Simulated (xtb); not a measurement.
F₆Zr, charge -2, quintet, at a GFN2-xTB geometry of the parent state (such geometries of metal compounds can be far from the true shape) (another spin typed on purpose, not shown lowest).

The xtb input:
```
$ xtb mol.xyz --gfn 2 --chrg -2 --uhf 4 --json

# file mol.xyz
7

Zr     0.00000000    -0.00000000    -0.00000000
F      1.22184299    -0.51618369    -1.47939569
F     -1.22184299     0.51618369     1.47939569
F     -1.23887202     0.83032195    -1.31290482
F     -0.95929835    -1.72976223    -0.18875067
F      0.95929835     1.72976223     0.18875067
F      1.23887202    -0.83032195     1.31290482
```

### Question
What does this run give for the total energy, partial charges in atom order?

### Answer

| Quantity | Value |
|---|---|
| total energy | -30.5254 Eh |
| partial charges in atom order | Zr1 0.20, F2 -0.37, F3 -0.37, F4 -0.37, F5 -0.37, F6 -0.37, F7 -0.37 |
